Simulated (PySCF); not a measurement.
H3S2, charge +1, singlet, geometry from GFN2-xTB; HF/def2-SV(P) in PySCF.

Starting point, a job that works:

The PySCF input:
```python
from pyscf import gto, scf

mol = gto.M(
    atom='''
S     0.898631   -0.203183    0.564425
S    -0.817766    0.187672   -0.545423
H     1.704925   -0.248125   -0.504118
H    -1.333732    1.215048    0.184370
H    -1.665034   -0.718742    0.015711
''',
    basis='def2-sv(p)',
    charge=1,
    spin=0,
    verbose=4,
)

mf = scf.RHF(mol)
mf.kernel()
```

It converges to -796.22867 Eh.

Edit:
```diff
     atom='''
-S     0.898631   -0.203183    0.564425
-S    -0.817766    0.187672   -0.545423
-H     1.704925   -0.248125   -0.504118
-H    -1.333732    1.215048    0.184370
-H    -1.665034   -0.718742    0.015711
+S     1.69816631   -0.38396066    1.06660876
+S    -1.54535343    0.35464847   -1.03069951
+H     3.22184077   -0.46888750   -0.95264582
+H    -2.52038822    2.29610810    0.34840879
+H    -3.14645834   -1.35822544    0.02968917
 ''',
```

### Question
What does the program do after this edit?

### Answer
Coordinates in bohr were typed where the program reads ångström. The run ends without an error, but with the wrong result: -795.61021 Eh against -796.22867 Eh for the correct input (388.1 kcal/mol). Signs: nuclear repulsion 49.78 Eh in place of 94.08 Eh.

Edit:
```diff
     basis='def2-sv(p)',
-    charge=1,
     spin=0,
```

### Question
Predict the outcome of the edited job.

### Answer
The charge was left out. The program stops before any SCF cycle: `RuntimeError: Electron number 35 and spin 0 are not consistent`.

Edit:
```diff
     atom='''
-S     0.898631   -0.203183    0.564425
-S    -0.817766    0.187672   -0.545423
-H     1.704925   -0.248125   -0.504118
-H    -1.333732    1.215048    0.184370
-H    -1.665034   -0.718742    0.015711
+S     0.89863091   -0.20318323    0.56442505
+S    -0.81776582    0.18767189   -0.54542269
+H     1.70492471   -0.24812458   -0.50411846
+H    -1.66503405   -0.71874195    0.01571083
 ''',
```

### Question
What happens when this is run?

### Answer
The line of atom 4 (H) was lost. The program stops before any SCF cycle: `RuntimeError: Electron number 33 and spin 0 are not consistent`.

Edit:
```diff
 mf = scf.RHF(mol)
-mf.kernel()
+mf.kernel
+print('E =', mf.e_tot)
```

### Question
What does the program do after this edit?

### Answer
mf.kernel was named but not called. No SCF is run; the script ends without an error and prints an energy of 0.
